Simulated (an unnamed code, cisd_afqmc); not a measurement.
System: GeHCl, charge 0, singlet. The singlet is the ground state, as in other halogermylenes. GeHCl (SMILES [Cl][GeH]).
B3LYP-D3(BJ)/def2-TZVP minimum from the unnamed code:
```xyz
3

Ge     0.5332    -0.1443     0.5057
H      1.6326    -0.3303    -0.6493
Cl    -1.0996     0.2911    -0.9138
```

Total energies in def2-SVP, 12 correlated electrons, 19 frozen orbitals. Open shells are spin-unrestricted; no spin-orbit coupling. Correlated methods leave the cores frozen (noble-gas shells, and filled d and f shells in the p block). No relativity. AFQMC is phaseless with a CISD trial state; ± is one standard error, without the phaseless bias. Outlying blocks are dropped, and bars are widened where a walk drifts. Over all cases where full CI ran beside it in this data, AFQMC minus full CI had a median of +0.1 mEh and passed +0.4 mEh in a tenth of the cases. The restricted determinant of HClGe ([Cl][GeH], singlet) is unstable towards broken spin symmetry in at least one set run.

The bar of a AFQMC/CISD walk is widened from 0.29 to 0.38 mEh, since its error had not levelled off in the blocking analysis, or few joins of blocks were possible.

| method | program | energy (Eh) | minus CCSDTQ (mEh) |
|---|---|---|---|
| HF | unnamed code | -2535.05262 | 245.86 |
| MP2 | unnamed code | -2535.26143 | 37.05 |
| CCSD | unnamed code | -2535.29132 | 7.16 |
| CCSD(T) | unnamed code | -2535.29723 | 1.25 |
| CCSDT(Q) | unnamed code | -2535.29851 | -0.02 |
| CCSDTQ | unnamed code | -2535.29848 | 0.00 |
| AFQMC/CISD | cisd_afqmc | -2535.2982 ± 0.0004 | 0.3 ± 0.4 |

Rough core times of the unnamed code's runs on a shared machine: CCSD(T) under 20 s, CCSDT(Q) under 20 s, CCSDTQ 7 min.
